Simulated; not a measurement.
Reactions of `C=C[SiH](N)Cl`.

Isolated molecules relaxed with PBE0-D4/def2-TZVP; ΔE leaves out vibrations. CCSD(T)/CBS adds triple-zeta CCSD(T) − MP2 to the extrapolated MP2 energy (def2 sets, frozen cores). This one scheme is used for every species. DFT in def2-TZVPP. For Br outer-core shells are correlated without core-valence functions, which leaves a few kJ/mol of doubt a bond. Scalar relativity is left out up to krypton. One conformer a species, not always the lowest.

```
                                                           reaction  PBE0-D4 (kcal/mol)  CCSD/CBS(def2) (kcal/mol)  r2SCAN-D4 (kcal/mol)
`C=C[SiH](N)Cl` + `N[SiH](O)Cl` → `C=C[Si@@H](N)O[Si@H](N)Cl` + HCl                -2.4                       -4.1                  -3.0
 `C=C[SiH](N)Cl` + `N[SiH](O)O` → `N[Si@H](Cl)O[Si@@H](N)O` + `C=C`               -26.9                      -29.5                 -28.6
        `C=C[SiH](N)Cl` + `C[SiH2]N` → `N[SiH2]C[SiH](N)Cl` + `C=C`                -4.4                       -3.6                  -4.0
                     `C=C[SiH](N)Cl` + HBr → `N[SiH](Cl)Br` + `C=C`               -20.4                      -21.0                 -20.8
      `C=C[SiH](N)Cl` + `S[SiH2]Cl` → `C=C[SiH](Cl)S[SiH2]Cl` + NH₃                -3.7                       -1.1                  -2.4
                      `C=C[SiH](N)Cl` + H₂O → `C=C[SiH](O)Cl` + NH₃                -8.6                       -8.9                  -9.9
                     `C=C[SiH](N)Cl` + `CC` → `C=C[SiH](N)CC` + HCl                29.8                       30.1                  30.7
                          `C=C[SiH](N)Cl` + H₂ → `C=C[SiH2]N` + HCl                23.8                       23.2                  25.2
                                `C=C[SiH](N)Cl` → `C=C` + `N[Si]Cl`                34.0                       32.4                  34.7
                         `C=C[SiH](N)Cl` + H₂ → `C=C[SiH2]Cl` + NH₃                10.8                       10.6                  12.3
```

Question: Give the CCSD(T)/CBS values in the same order. (Best estimate.)

Answer: Computed: -3.9, -28.7, -4.0, -20.7, -2.4, -8.7, 29.7, 24.2, 32.7, 11.4 kcal/mol.

Largest T1 diagnostic: 0.013, for `N[Si]Cl`.

Wall-clock times of runs on species here (2 to 17 atoms): PBE0-D4/def2-TZVPP single point (22 runs), 0.05 to 25 s each on 2 to 4 threads, plus one NVIDIA H100 GPU for 5 of the runs; r2SCAN-D4/def2-TZVPP single point (22 runs), 0.2 to 18 s each on 2 to 4 threads, plus one NVIDIA H100 GPU for 5 of the runs; PBE0-D4/def2-TZVP relaxation (22 runs), 0.15 to 98 s each on 2 to 4 threads, plus one NVIDIA H100 GPU for 5 of the runs; PBE0-D4/def2-TZVP vibrational analysis (17 runs), 0.15 s to 5.3 min each on 2 to 4 threads. They ran on AMD EPYC 7R13 or Arm Neoverse V1 (where recorded). Some hosts and some GPUs were shared, so the times are rough. The program was a development build.
